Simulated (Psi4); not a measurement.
The Psi4 input:
```
memory 2 GB

molecule mol {
-1 1
C    -0.000000   -0.000000   -0.479965
C     0.000000    0.000000    0.746059
H    -0.000000   -0.000000   -1.596566
}

set {
  basis cc-pvtz
  reference rks
}

energy('b3lyp')
print_variables()
```

### Question
Give the number of basis functions at the level Psi4 with B3LYP/cc-pVTZ.

### Answer
74

### Question
Give the total energy at the level B3LYP/cc-pVTZ.

### Answer
-76.7393 Eh

### Question
What is the nuclear repulsion energy at this geometry, whatever the method and basis?

### Answer
19.7372 Eh

The acetylide anion is well bound, but cc-pVTZ has no diffuse functions, which anions need, so adding them would lower the total energy.
